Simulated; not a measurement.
Bk+, configuration [Rn] 5f9 6d1 (not the ground configuration). Method: scalar-relativistic Kohn-Sham, r2SCAN, spin-polarised, spherical densities, finite nucleus; open shells are filled with parallel spins first (spin-orbit coupling, left out, can overturn this in heavy ions); meta-GGA in the generalised Kohn-Sham scheme; Fermi nuclear charge, rms radius 5.82 fm (estimated from 0.836 A^(1/3) + 0.57 fm); computed with a radial shooting solver on a logarithmic mesh with Libxc functionals.

X-ray form factor f0, the Fourier transform of the density (f0(0) = 96):

| sin(theta)/lambda (1/angstrom) | f0 (electrons) |
|---|---|
| 0.05 | 94.807 |
| 0.1 | 91.639 |
| 0.15 | 87.299 |
| 0.2 | 82.466 |
| 0.25 | 77.605 |
| 0.3 | 72.995 |
| 0.4 | 64.950 |
| 0.5 | 58.396 |
| 0.6 | 52.949 |
| 0.8 | 44.306 |
| 1 | 37.800 |
| 1.25 | 31.571 |
| 1.5 | 26.556 |
| 2 | 19.183 |

The calculation behind this needed 0.39 s on one thread (processor not recorded).
